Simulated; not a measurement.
Born–Oppenheimer molecular dynamics of AlBrFH2N (6 atoms, charge 0, multiplicity 1). It starts at the highest image of a converged band, a first-order saddle point between two minima.

Method: RKS PBE0-D4/def2-SVP.

```yaml
ensemble: NVE (velocity Verlet)
time_step: 0.5 fs
steps_asked: 200
starting_velocities_drawn_for: 300 K
seed: 8217
```

Frames 1 fs apart, positions in Å, forces in eV/Å.

Velocities at 80 fs (Å/ps):

```
N -1.58 -1.90 -0.74
Al 1.77 3.25 2.87
F -1.00 -0.91 -1.03
Br -0.29 -0.65 -0.52
H 7.24 1.81 -22.23
H 9.05 5.86 16.43
```

```xyz
6
Properties=species:S:1:pos:R:3:forces:R:3 time_fs=80 energy_less_start_eV=0.066 T=175
N -0.277 0.950 -0.046 -0.78 0.48 0.38
Al 0.299 -0.724 0.055 0.60 0.67 0.29
F 1.756 -1.036 0.830 -0.47 -0.12 -0.37
Br -0.884 -2.398 -0.799 -0.07 -0.31 0.01
H 0.141 1.737 -0.584 -0.66 -0.77 0.89
H -1.144 1.188 0.508 1.37 0.05 -1.20
6
Properties=species:S:1:pos:R:3:forces:R:3 time_fs=81 energy_less_start_eV=0.072 T=164
N -0.279 0.949 -0.046 -0.42 0.79 0.06
Al 0.301 -0.721 0.058 0.49 0.53 0.21
F 1.755 -1.037 0.829 -0.38 -0.13 -0.32
Br -0.884 -2.398 -0.799 -0.03 -0.25 0.04
H 0.145 1.734 -0.601 -0.84 -1.05 1.12
H -1.129 1.194 0.519 1.17 0.11 -1.11
6
Properties=species:S:1:pos:R:3:forces:R:3 time_fs=82 energy_less_start_eV=0.038 T=229
N -0.281 0.948 -0.047 0.13 0.55 -0.27
Al 0.303 -0.718 0.061 0.35 0.39 0.12
F 1.754 -1.038 0.828 -0.29 -0.14 -0.27
Br -0.885 -2.399 -0.800 0.02 -0.19 0.07
H 0.141 1.722 -0.608 -0.74 -0.89 1.02
H -1.102 1.202 0.519 0.52 0.27 -0.68
6
Properties=species:S:1:pos:R:3:forces:R:3 time_fs=83 energy_less_start_eV=0.008 T=286
N -0.283 0.947 -0.048 0.73 -0.20 -0.51
Al 0.306 -0.714 0.064 0.21 0.26 0.04
F 1.752 -1.039 0.826 -0.18 -0.15 -0.21
Br -0.885 -2.400 -0.800 0.07 -0.13 0.10
H 0.130 1.702 -0.606 -0.38 -0.31 0.58
H -1.071 1.212 0.513 -0.44 0.52 0.00
6
Properties=species:S:1:pos:R:3:forces:R:3 time_fs=84 energy_less_start_eV=0.021 T=261
N -0.285 0.946 -0.049 1.03 -1.23 -0.46
Al 0.308 -0.710 0.067 0.05 0.13 -0.05
F 1.750 -1.040 0.825 -0.07 -0.16 -0.15
Br -0.885 -2.401 -0.801 0.11 -0.06 0.13
H 0.115 1.679 -0.598 0.18 0.57 -0.14
H -1.044 1.226 0.507 -1.29 0.75 0.66
6
Properties=species:S:1:pos:R:3:forces:R:3 time_fs=85 energy_less_start_eV=0.049 T=210
N -0.285 0.944 -0.050 0.69 -1.93 0.01
Al 0.310 -0.706 0.070 -0.11 -0.01 -0.13
F 1.749 -1.041 0.823 0.04 -0.17 -0.08
Br -0.885 -2.401 -0.801 0.16 0.00 0.16
H 0.102 1.661 -0.591 0.69 1.36 -0.82
H -1.029 1.248 0.507 -1.47 0.74 0.86
6
Properties=species:S:1:pos:R:3:forces:R:3 time_fs=86 energy_less_start_eV=0.036 T=233
N -0.286 0.941 -0.052 -0.07 -1.63 0.57
Al 0.312 -0.702 0.073 -0.26 -0.17 -0.20
F 1.747 -1.042 0.821 0.15 -0.18 -0.02
Br -0.886 -2.402 -0.802 0.20 0.06 0.18
H 0.096 1.656 -0.592 0.85 1.51 -1.01
H -1.027 1.277 0.515 -0.87 0.41 0.47
6
Properties=species:S:1:pos:R:3:forces:R:3 time_fs=87 energy_less_start_eV=0.007 T=288
N -0.286 0.937 -0.053 -0.70 -0.32 0.77
Al 0.315 -0.699 0.076 -0.39 -0.34 -0.27
F 1.746 -1.044 0.820 0.27 -0.20 0.04
Br -0.886 -2.403 -0.802 0.24 0.11 0.21
H 0.097 1.665 -0.602 0.56 0.86 -0.58
H -1.034 1.310 0.527 0.03 -0.11 -0.18
6
Properties=species:S:1:pos:R:3:forces:R:3 time_fs=88 energy_less_start_eV=0.019 T=264
N -0.287 0.932 -0.053 -0.98 1.29 0.57
Al 0.316 -0.695 0.079 -0.50 -0.52 -0.33
F 1.744 -1.046 0.818 0.37 -0.22 0.10
Br -0.886 -2.404 -0.802 0.28 0.16 0.23
H 0.104 1.682 -0.618 0.09 -0.14 0.12
H -1.040 1.341 0.538 0.74 -0.58 -0.70
6
Properties=species:S:1:pos:R:3:forces:R:3 time_fs=89 energy_less_start_eV=0.066 T=175
N -0.289 0.929 -0.053 -0.95 2.51 0.23
Al 0.318 -0.691 0.081 -0.61 -0.67 -0.38
F 1.743 -1.047 0.817 0.47 -0.23 0.15
Br -0.886 -2.404 -0.803 0.31 0.21 0.26
H 0.112 1.698 -0.632 -0.28 -0.95 0.68
H -1.040 1.367 0.542 1.06 -0.86 -0.93
6
Properties=species:S:1:pos:R:3:forces:R:3 time_fs=90 energy_less_start_eV=0.092 T=126
N -0.291 0.927 -0.053 -0.71 3.01 -0.12
Al 0.320 -0.688 0.084 -0.70 -0.78 -0.44
F 1.742 -1.049 0.815 0.56 -0.24 0.19
Br -0.886 -2.405 -0.803 0.34 0.25 0.28
H 0.117 1.704 -0.641 -0.44 -1.34 0.92
H -1.030 1.385 0.537 0.95 -0.90 -0.83
6
Properties=species:S:1:pos:R:3:forces:R:3 time_fs=91 energy_less_start_eV=0.074 T=160
N -0.294 0.927 -0.053 -0.26 2.72 -0.45
Al 0.321 -0.685 0.086 -0.81 -0.84 -0.49
F 1.742 -1.051 0.814 0.62 -0.25 0.23
Br -0.886 -2.406 -0.803 0.37 0.29 0.29
H 0.117 1.699 -0.640 -0.36 -1.27 0.82
H -1.011 1.395 0.525 0.43 -0.67 -0.40
```

Of the whole run (100 fs, mean temperature of the second half 389 K): The conserved energy stayed within 0.4 meV per atom of its start (net change 0.24 meV per atom), so the integration is sound. A run of 0.1 ps of so small a system gives no equilibrium averages. The orbitals stay closed-shell, which can raise the energy where a bond breaks towards radicals; this wasn't checked here.

The run took 4.1 min on 2 threads of AMD EPYC 9R14 (Zen 4), on a shared host, peak memory 0.2 GiB.
